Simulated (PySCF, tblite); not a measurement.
Isomers of C5H12FNSi2, one GFN2-xTB conformer each. Single-point energies are computed at PBE0/pcSseg-1 (PySCF, gas phase, no added dispersion term), electronic only.

Task: Rank them by PBE0/pcSseg-1 energy, lowest first (kcal/mol).
A. `[CH2:1]=[N:2][Si@@H:3]1[CH2:4][C@@H:5]([F:6])[CH2:7][C@H:8]1[SiH3:9]` with C1–N2–Si3–C4 -134°, N2–Si3–C4–C5 -100°, Si3–C4–C5–F6 -157°, C4–C5–C7–C8 53°, C5–C7–C8–Si9 -168°
B. `[CH2:1]=[CH:2][C:3]1([Si@@H:4]([F:5])[NH:6][SiH3:7])[CH2:8][CH2:9]1` with C1–C2–C3–Si4 0°, C2–C3–Si4–F5 55°, C3–Si4–N6–Si7 64°
C. `[CH2:1]=[CH:2][Si@@H:3]([NH:4][SiH3:5])[C:6]1([F:7])[CH2:8][CH2:9]1` with C1–C2–Si3–N4 -11°, C2–Si3–N4–Si5 151°, C2–Si3–C6–F7 168°
D. `[CH:1]#[C:2][Si@@H:3]([F:4])[C@H:5]([SiH3:6])[CH2:7][NH:8][CH3:9]` with C2–Si3–C5–Si6 177°, Si3–C5–C7–N8 168°, C5–C7–N8–C9 -171°
E. `[CH2:1]=[C:2]([F:3])[Si@@H:4]1[CH2:5][C@@H:6]1[N:7]([CH3:8])[SiH3:9]` with C1–C2–Si4–C5 26°, C5–C6–N7–C8 -152°

Result: B (0.0), A (36.2), D (42.7), C (44.6), E (81.9).

As drawn, the lowest has an N–H bond and an Si–F bond, which the highest lacks. Neighbours under 2.5 kcal/mol apart (C#C[Si@@H](F)[C@H]([SiH3])CNC and C=C[Si@@H](N[SiH3])C1(F)CC1) can change places with a better method, another conformer or zero-point energy. GFN2-xTB itself gives, in the same order: 0.0, 47.9, 56.0, 52.7, 80.9. Both levels put the same isomer lowest; measured from each level's own lowest isomer, the values differ by up to 13.3 kcal/mol (C#C[Si@@H](F)[C@H]([SiH3])CNC: 56.0 against 42.7).

Task: Which frontier levels, dipoles and rotational constants go with these structures?

Result: 
```csv
SMILES,"HOMO (eV, PBE0/pcSseg-1)",LUMO (eV),dipole (D),"A, B, C (MHz)"
C=CC1([Si@@H](F)N[SiH3])CC1,-7.10,0.16,1.77,"1789, 816.7, 623.6"
C=N[Si@@H]1C[C@@H](F)C[C@H]1[SiH3],-7.24,-1.09,3.00,"1179, 963.8, 578.2"
C#C[Si@@H](F)[C@H]([SiH3])CNC,-6.94,-0.51,3.88,"1496, 707.8, 503.9"
C=C[Si@@H](N[SiH3])C1(F)CC1,-7.35,-0.58,2.35,"1190, 1062, 676.6"
C=C(F)[Si@@H]1C[C@@H]1N(C)[SiH3],-5.87,-0.70,1.34,"1817, 704.5, 646.8"
```

Task: What happens when harmonic zero-point energies from GFN2-xTB frequencies are added?

Result: 
```tsv
SMILES	ZPE (kcal/mol)	electronic (kcal/mol)	with ZPE (kcal/mol)
C=CC1([Si@@H](F)N[SiH3])CC1	96.6	0.0	0.0
C=N[Si@@H]1C[C@@H](F)C[C@H]1[SiH3]	97.0	36.2	36.6
C#C[Si@@H](F)[C@H]([SiH3])CNC	96.1	42.7	42.2
C=C[Si@@H](N[SiH3])C1(F)CC1	95.5	44.6	43.5
C=C(F)[Si@@H]1C[C@@H]1N(C)[SiH3]	95.6	81.9	80.8
```

The zero-point energies span 1.5 kcal/mol. The order is unchanged.

Wall times with 21 atoms in the input: PBE0/pcSseg-1 NMR shielding in PySCF (5 runs), 71 s to 1.8 min each. They ran on one thread of various AMD EPYC and Arm Neoverse processors. The hosts were shared, so the times are rough.
